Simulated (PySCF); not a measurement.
# Removing the step error of a finite difference

System: C2H8AlO (SMILES [CH3][Al+]([CH3])<-[OH2]), charge +1, singlet, geometry from GFN2-xTB (such geometries of metal compounds can be far from the true shape), atoms displaced at random by about 0.03 Å a coordinate. Level: PBE/6-31G, gradient run with PySCF. Sums are taken with unrounded values, so a last digit can differ.

Central differences of the energy along z of atom 7 gave a gradient component of 0.011335 Eh/bohr at step 0.05 and 0.010650 Eh/bohr at step 0.2 (atomic units).

Task: Extrapolate to zero step.

Result: The leading error of a symmetric difference goes as h², so A(h) = A0 + c h². Then c = (0.010650 - (0.011335))/(0.2² - 0.05²) = -0.0183 (atomic units) and A0 = 0.011335 - c × 0.05² = 0.011381 Eh/bohr. The analytic value from the same program and level (with grid response) is 0.011382 Eh/bohr: the smaller step missed it by -0.000046, the extrapolation by -0.000001.
